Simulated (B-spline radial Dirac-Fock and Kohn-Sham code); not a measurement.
# Photoelectron lines of At⁵⁺ at 227 eV

System: At⁵⁺, [Xe] 4f14 5d10 6s2.

These are calculated numbers from a radial B-spline solver; the model is a relativistic central-field model (Hartree-Slater potential of the initial state, Latter tail, multipole expansion of the photon field, Dirac-Fock thresholds). The asymmetry parameter β is from the dipole term alone. Kinetic energies are from the vacuum level.

```tsv
subshell	electrons	binding (eV)	kinetic (eV)	σ (kb)	β
O2 (5p1/2)	2	211.5	15.47	112	1.08
O3 (5p3/2)	4	181.7	45.26	235	-0.43
O4 (5d3/2)	4	104.5	122.5	73.1	0.25
O5 (5d5/2)	6	100.5	126.5	109	-0.29
P1 (6s)	2	71.84	155.2	27.4	1.48
```

Branching ratios of the spin-orbit partners (statistical value in brackets): 5p 2.11 (2.00), 5d 1.49 (1.50).
